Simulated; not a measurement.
No4+, configuration [Hg] 5f12 6p5 7p1 (not the ground configuration). Method: scalar-relativistic Kohn-Sham, TASK exchange with Perdew-Wang LDA correlation, spin-polarised, spherical densities, finite nucleus; open shells are filled with parallel spins first (spin-orbit coupling, left out, can overturn this in heavy ions); meta-GGA in the generalised Kohn-Sham scheme; Fermi nuclear charge, rms radius 5.9 fm (estimated from 0.836 A^(1/3) + 0.57 fm); computed with a radial shooting solver on a logarithmic mesh with Libxc functionals.

Unscreened Slater integrals over Kohn-Sham orbitals (hartree). They are taken over the spin-up orbitals.

\begin{tabular}{lr}
integral & value \\ \hline
F0(7p,7p) & 0.27072 \\
F2(7p,7p) & 0.15697 \\
F0(7p,5f) & 0.34100 \\
F2(7p,5f) & 0.060623 \\
G2(7p,5f) & 0.014607 \\
G4(7p,5f) & 0.013357 \\
F0(7p,6p) & 0.32952 \\
F2(7p,6p) & 0.090377 \\
G0(7p,6p) & 0.014960 \\
G2(7p,6p) & 0.021004 \\
F0(7p,6s) & 0.33580 \\
G1(7p,6s) & 0.026883 \\
F0(5f,5f) & 0.94759 \\
F2(5f,5f) & 0.47658 \\
F4(5f,5f) & 0.31375 \\
F6(5f,5f) & 0.23138 \\
F0(5f,6p) & 0.72553 \\
F2(5f,6p) & 0.31236 \\
G2(5f,6p) & 0.18211 \\
G4(5f,6p) & 0.13930 \\
F0(5f,6s) & 0.83078 \\
G3(5f,6s) & 0.24352 \\
F0(6p,6p) & 0.63355 \\
F2(6p,6p) & 0.34887 \\
F0(6p,6s) & 0.68741 \\
G1(6p,6s) & 0.42476 \\
F0(6s,6s) & 0.76676 \\
\end{tabular}

Derived for the open shells (J is the average intra-shell exchange parameter used in DFT+U). 5f: F4/F2 = 0.658, F6/F2 = 0.486, J = (286 F2 + 195 F4 + 250 F6)/6435 = 0.03968 hartree. 6p: J = F2/5 = 0.06977 hartree. 7p: J = F2/5 = 0.03139 hartree.

The run behind this took 0.49 s of wall time on one thread (processor not recorded).
